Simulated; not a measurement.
Program: an electronic-structure code.

The input (input.yaml):

```yaml
crystal:
  lattice:
    - [5.784133, 0.0, 0.0]
    - [2.892067, 5.009207, 0.0]
    - [0.0, 0.0, 15.722725]
  atoms:
    - { symbol: Ag, position: [0.1666667, 0.1666667, 0.0636022] }
    - { symbol: Ag, position: [0.6666667, 0.1666667, 0.0636022] }
    - { symbol: Ag, position: [0.1666667, 0.6666667, 0.0636022] }
    - { symbol: Ag, position: [0.6666667, 0.6666667, 0.0636022] }
    - { symbol: Ag, position: [-0.16688093, 0.33359021, 0.2114441] }
    - { symbol: Ag, position: [0.33294664, 0.33338385, 0.21144894] }
    - { symbol: Ag, position: [-0.16704361, 0.8336313, 0.21147041] }
    - { symbol: Ag, position: [0.33295614, 0.83376427, 0.21028816] }
    - { symbol: Ag, position: [-0.01354323, 0.00702802, 0.35895407] }
    - { symbol: Ag, position: [0.50566804, 0.00695474, 0.35893685] }
    - { symbol: Ag, position: [-0.00070831, 0.50074299, 0.355459] }
    - { symbol: Ag, position: [0.50598194, 0.48746679, 0.3587696] }
    - { symbol: "N", position: [0.33284056, -0.16677834, 0.42728558] }
basis:
  ecutwfc: 420.0
kpoints:
  mp_grid: { grid: [3, 3, 1] }
hamiltonian:
  xc: pbesol
scf:
  occupations: { method: gaussian, width: 0.1 }
  lower_state_search: "off"
  max_iter: 99
neb:
  images: 4
  f_tol: 0.05
  max_iterations: 8
  order_check: false
  climbing: false
  constraints: [{ sites: [0, 1, 2, 3] }]
  final_atoms:
    - { symbol: Ag, position: [0.1666667, 0.1666667, 0.0636022] }
    - { symbol: Ag, position: [0.6666667, 0.1666667, 0.0636022] }
    - { symbol: Ag, position: [0.1666667, 0.6666667, 0.0636022] }
    - { symbol: Ag, position: [0.6666667, 0.6666667, 0.0636022] }
    - { symbol: Ag, position: [-0.16688093, 0.33359021, 0.2114441] }
    - { symbol: Ag, position: [0.33294664, 0.33338385, 0.21144894] }
    - { symbol: Ag, position: [-0.16704361, 0.8336313, 0.21147041] }
    - { symbol: Ag, position: [0.33295614, 0.83376427, 0.21028816] }
    - { symbol: Ag, position: [-0.01354323, 0.00702802, 0.35895407] }
    - { symbol: Ag, position: [0.50566804, 0.00695474, 0.35893685] }
    - { symbol: Ag, position: [-0.00070831, 0.50074299, 0.355459] }
    - { symbol: Ag, position: [0.50598194, 0.48746679, 0.3587696] }
    - { symbol: "N", position: [0.33284056, -0.16677834, 0.42728558] }
```

Run as:

```bash
$ dft run input.yaml --threads 4 --pin off --max-ram 10240MiB --backend cpu --events-out ev --progress --plain --runs-dir out
```

Problem. What does the program answer?

Solution. The program refused the input.

```
Error: invalid value for `neb.final_atoms`: is identical to crystal.atoms — the two endpoints must differ for a path to exist
```

Time and hardware: the PBEsol path search behind this (13 atoms in its input) lasted 0.03 s of wall time on 4 threads of Intel Xeon Platinum 8488C (Sapphire Rapids). The host was shared, and the program was a development build.
